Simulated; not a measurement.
Basis-set extrapolation for `CC#[N+][B-](F)(F)F` (PBE0-D4/def2-TZVP geometry, frozen core). Multiplicity 1, RHF reference.

|  | def2-TZVPP | def2-QZVPP |
| --- | --- | --- |
| HF | -455.325387 | -455.345050 |
| MP2 correlation | -1.355144 | -1.468372 |
| CCSD(T) correlation | -1.419483 | not run |

Energies in hartree. Use E(X) = E(∞) + A·exp(−7.88·√X) for Hartree–Fock and E(X) = E(∞) + B·X^(−2.97) for correlation, with X = 3 and 4, and add CCSD(T) minus MP2 of the smaller set to the MP2 limit.

Q: What is the CCSD(T) energy at the basis-set limit?

A: HF limit: -455.345050 + (-0.019663) × 0.13774 = -455.34776. MP2 limit: -1.468372 + (-0.113228) × 0.74074 = -1.55224. Higher-order term: -1.419483 − (-1.355144) = -0.06434. Total: -456.96434 hartree, 137.7 kcal/mol below CCSD(T)/def2-TZVPP.

Wall-clock times of runs on this molecule (10 atoms): PBE0-D4/def2-TZVPP single point, 2.9 s; CCSD(T)/def2-TZVPP single point, 6 min. They ran on 4 threads of Arm Neoverse V2. The hosts were shared, so the times are rough. The program was a development build.
